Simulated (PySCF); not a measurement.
HLiO, singlet, geometry from GFN2-xTB (such geometries of metal compounds can be far from the true shape).

Input for PySCF:
```python
from pyscf import gto, scf, dft
from pyscf.prop import polarizability

mol = gto.M(
    atom='''
Li   -0.000000   -0.000000   -1.222441
O     0.000000    0.000000    0.302063
H     0.000000    0.000000    1.250820
''',
    basis='6-31g',
    charge=0,
    spin=0,
    verbose=4,
)

mf = dft.RKS(mol)
mf.xc = 'pbe'
mf.kernel()
alpha = mf.Polarizability().polarizability()[2, 2]
print('alpha_zz =', alpha)
```

Task: Estimate the nuclear repulsion energy that PBE/6-31G, polarisability (PySCF) returns for this input.

Result: 13.4347 Eh

Task: What HOMO energy does PBE/6-31G, polarisability give?

Result: -4.51 eV

Task: Estimate the HOMO-LUMO gap that PBE/6-31G, polarisability returns for this input.

Result: 3.08 eV

Task: Predict the number of basis functions from PBE/6-31G, polarisability.

Result: 20

Task: Give the Mulliken (on the basis functions themselves) charges in atom order at the level PBE/6-31G, polarisability.

Result: Li1 0.50, O2 -0.84, H3 0.34

Task: What dipole moment does PBE/6-31G, polarisability give?

Result: 3.12 D
